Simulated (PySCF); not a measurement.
## Steps of a relaxation of [Pb(CH3)3]−

[Pb(CH3)3]− (singlet). PySCF 2.14.0, RKS PBE, Pb def2-SVP with ECP60, C def2-SVP, H def2-SVP; non-relativistic Hamiltonian with scalar-relativistic core potentials where named; density fitting; no spin-orbit coupling. Origin of the start: template. Columns: position (Å) and force (eV/Å). Energies are counted from the last step; some of the 10 steps are shown. Forces carry noise of the integration grid, about 0.01 to 0.03 eV/Å.

Run from Python with OMP_NUM_THREADS=2. Where DIIS fails, smearing, a level shift and second-order steps follow.
It took 36 s on 2 threads of Arm Neoverse V2 (shared host), from the converged density of the start.

```xyz
13
step 0  E = 0.629 eV
Pb    0.0000    0.0000    0.1521     0.00    0.00    2.40
C     2.2763    0.0000   -0.6768    -0.89    0.00   -0.56
H     2.2660    0.0000   -1.7667     0.31    0.00   -0.77
H     2.7935    0.8900   -0.3182     0.21    0.58    0.27
H     2.7935   -0.8900   -0.3182     0.21   -0.58    0.27
C    -1.1381    1.9713   -0.6768     0.44   -0.76   -0.56
H    -1.1330    1.9624   -1.7667    -0.15    0.27   -0.77
H    -2.1675    1.9742   -0.3182    -0.60   -0.11    0.27
H    -0.6260    2.8642   -0.3182     0.40    0.47    0.27
C    -1.1381   -1.9713   -0.6768     0.44    0.76   -0.56
H    -1.1330   -1.9624   -1.7667    -0.15   -0.27   -0.77
H    -0.6260   -2.8642   -0.3182     0.40   -0.47    0.27
H    -2.1675   -1.9742   -0.3182    -0.60    0.11    0.27
```

```xyz
13
step 3  E = 0.075 eV
Pb    0.0000    0.0000    0.5430     0.00    0.00   -0.36
C     2.1172    0.0000   -0.6825    -0.06    0.00    0.05
H     2.0632    0.0000   -1.7963    -0.13    0.00    0.11
H     2.6969    0.8981   -0.3657    -0.03   -0.04   -0.02
H     2.6969   -0.8981   -0.3657    -0.03    0.04   -0.02
C    -1.0586    1.8335   -0.6825     0.03   -0.06    0.06
H    -1.0316    1.7868   -1.7963     0.06   -0.11    0.11
H    -2.1262    1.8865   -0.3657     0.04   -0.01   -0.02
H    -0.5706    2.7846   -0.3657    -0.02   -0.04   -0.02
C    -1.0586   -1.8335   -0.6825     0.03    0.06    0.06
H    -1.0316   -1.7868   -1.7963     0.06    0.11    0.11
H    -0.5706   -2.7846   -0.3657    -0.02    0.04   -0.02
H    -2.1262   -1.8865   -0.3657     0.04    0.01   -0.02
```

```xyz
13
step 6  E = 0.004 eV
Pb    0.0000    0.0000    0.6630     0.00    0.00    0.06
C     1.9995    0.0000   -0.6537     0.07    0.00   -0.10
H     1.7716    0.0000   -1.7450    -0.02    0.00    0.10
H     2.6151    0.8989   -0.4258     0.00    0.00   -0.01
H     2.6151   -0.8989   -0.4258     0.00    0.00   -0.01
C    -0.9997    1.7316   -0.6537    -0.04    0.07   -0.10
H    -0.8858    1.5343   -1.7450     0.01   -0.01    0.10
H    -2.0860    1.8153   -0.4258     0.00    0.00   -0.01
H    -0.5291    2.7142   -0.4258     0.00    0.00   -0.01
C    -0.9997   -1.7316   -0.6537    -0.04   -0.07   -0.10
H    -0.8858   -1.5343   -1.7450     0.01    0.01    0.10
H    -0.5291   -2.7142   -0.4258     0.00    0.00   -0.01
H    -2.0860   -1.8153   -0.4258     0.00    0.00   -0.01
```

Question: Where does the relaxation end?

Answer: It converges at step 9 in C3v:
```xyz
13
step 9  E = 0
Pb    0.0000    0.0000    0.6976
C     1.9907    0.0000   -0.6487
H     1.7119    0.0000   -1.7251
H     2.6108    0.9009   -0.4440
H     2.6108   -0.9009   -0.4440
C    -0.9954    1.7240   -0.6487
H    -0.8559    1.4826   -1.7251
H    -2.0856    1.8106   -0.4440
H    -0.5253    2.7115   -0.4440
C    -0.9954   -1.7240   -0.6487
H    -0.8559   -1.4826   -1.7251
H    -0.5252   -2.7115   -0.4440
H    -2.0856   -1.8106   -0.4440
```

Question: How did the contacts change?

Answer: 
```tsv
contact	start (Å)	end (Å)
Pb1–C2 (CH3)	2.422	2.403
Pb1–C6 (CH3)	2.422	2.403
Pb1–C10 (CH3)	2.422	2.403
```
